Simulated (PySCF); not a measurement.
Input for PySCF:
```python
from pyscf import gto, scf, dft, solvent

mol = gto.Mole()
mol.atom = '''
    C    -0.362800    0.003500    0.012300
    O     0.915700   -0.432400   -0.377700
    H    -0.512000   -0.093500    1.093700
    H    -1.078000   -0.636800   -0.500100
    H    -0.543600    1.043500   -0.280000
    H     1.580800    0.115800    0.051900
'''
mol.basis = '6-31g*'
mol.charge = 0
mol.spin = 2
mol.verbose = 4
mol.build()

mf = dft.UKS(mol)
mf.xc = 'b3lyp'
mf.kernel()
```

### Question
What does this run give for the nuclear repulsion energy, Mulliken (on the basis functions themselves) charges in atom order, dipole moment, total energy, number of basis functions?

### Answer

* **nuclear repulsion energy**: 40.5214 Eh
* **Mulliken (on the basis functions themselves) charges in atom order**: C1 -0.38, O2 0.01, H3 0.19, H4 0.17, H5 0.19, H6 -0.19
* **dipole moment**: 2.59 D
* **total energy**: -3141.2574 eV
* **number of basis functions**: 36

These values belong to methanol as a triplet (`mol.spin = 2`), an excited state: its ground state is a closed-shell singlet, with other charges and another dipole moment. The SCF solution isn't shown to be the lowest triplet.
